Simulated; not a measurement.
Results of a calculation; reference values are marked as such.
Lr I, configuration [Rn] 5f14 7s2 7p1 (the NIST ground configuration). Code: a radial shooting solver on a logarithmic mesh with Libxc functionals. Model: Dirac Kohn-Sham, PBE, spin-unpolarised, spherical densities, point nucleus; open shells fill j = l - 1/2 first.

Unscreened Slater integrals over Kohn-Sham orbitals (cm^-1). Large and small components are both included. Empty in this configuration: 6d3/2.

| integral | value |
|---|---|
| F0(7p1/2,7p1/2) | 44270 |
| F0(7p1/2,7s1/2) | 49864 |
| G1(7p1/2,7s1/2) | 30863 |
| F0(7p1/2,5f7/2) | 57848 |
| G4(7p1/2,5f7/2) | 1660.4 |
| F0(7p1/2,5f5/2) | 57939 |
| G2(7p1/2,5f5/2) | 1770.7 |
| F0(7p1/2,6d3/2) | 52078 |
| G1(7p1/2,6d3/2) | 20448 |
| F0(7s1/2,7s1/2) | 58913 |
| F0(7s1/2,5f7/2) | 75362 |
| G3(7s1/2,5f7/2) | 3570.4 |
| F0(7s1/2,5f5/2) | 75547 |
| G3(7s1/2,5f5/2) | 3311.6 |
| F0(7s1/2,6d3/2) | 63632 |
| G2(7s1/2,6d3/2) | 25927 |
| F0(5f7/2,5f7/2) | 198440 |
| F2(5f7/2,5f7/2) | 97790 |
| F4(5f7/2,5f7/2) | 63786 |
| F6(5f7/2,5f7/2) | 46840 |
| F0(5f7/2,5f5/2) | 201760 |
| F2(5f7/2,5f5/2) | 99551 |
| F4(5f7/2,5f5/2) | 64996 |
| G2(5f7/2,5f5/2) | 99351 |
| G4(5f7/2,5f5/2) | 64890 |
| G6(5f7/2,5f5/2) | 47680 |
| F0(5f7/2,6d3/2) | 94567 |
| F2(5f7/2,6d3/2) | 25751 |
| G3(5f7/2,6d3/2) | 9939.9 |
| G5(5f7/2,6d3/2) | 7431.1 |
| F0(5f5/2,5f5/2) | 205220 |
| F2(5f5/2,5f5/2) | 101500 |
| F4(5f5/2,5f5/2) | 66358 |
| F0(5f5/2,6d3/2) | 94916 |
| F2(5f5/2,6d3/2) | 24918 |
| G1(5f5/2,6d3/2) | 12073 |
| G3(5f5/2,6d3/2) | 9087.0 |
| F0(6d3/2,6d3/2) | 72194 |
| F2(6d3/2,6d3/2) | 35768 |

Time and hardware: the run behind this took 0.36 s of wall time on one thread (processor not recorded).
